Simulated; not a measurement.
Reactions of C4H9ClGeO, SMILES `CC(C)(C)[O][Ge][Cl]`.

Computed with an electronic-structure code on PBE0-D4/def2-TZVP structures; ΔE is electronic, products minus reactants. CBS: MP2 limit from def2 TZ/QZ plus the TZ coupled-cluster correction, frozen cores. This one scheme is used for every species. Functionals use def2-TZVPP. For Br, Ga, Ge outer-core shells are correlated without core-valence functions, which leaves a few kJ/mol of doubt a bond. Scalar relativity is left out up to krypton. Each species was taken in one conformer, which may not be the lowest.

| reaction | CCSD(T)/CBS(def2) (kJ/mol) |
| --- | --- |
| `CC(C)(C)[O][Ge][Cl]` + NH₃ → tert-butylamine + `[OH][Ge][Cl]` | -2 |
| `CC(C)(C)[O][Ge][Cl]` + `CC(C)Cl` → `[Cl][Ge][Cl]` + `CC(C)OC(C)(C)C` | 0 |
| `CC(C)(C)[O][Ge][Cl]` + H₂ → `[Cl][GeH]` + tert-butanol | 98 |
| `CC(C)(C)[O][Ge][Cl]` + `[F][Ga]([Cl])[Br]` → `[Cl][Ge][Br]` + `CC(C)(C)[O][Ga]([F])[Cl]` | ? |

Question: Fill in the missing values. (An estimate is asked.)

Answer: Computed: `CC(C)(C)[O][Ge][Cl]` + `[F][Ga]([Cl])[Br]` → `[Cl][Ge][Br]` + `CC(C)(C)[O][Ga]([F])[Cl]`: +26.8 kJ/mol.

Largest T1 diagnostic: 0.014, for `[OH][Ge][Cl]`.

Wall-clock times of runs on species here: PBE0-D4/def2-TZVP vibrational analysis (10 runs), 0.15 s to 5.1 min each. They ran on 2 to 4 threads of various AMD EPYC and Arm Neoverse processors (where recorded), plus one NVIDIA H100 GPU for one of the runs. Some shared hosts and GPUs; development build.
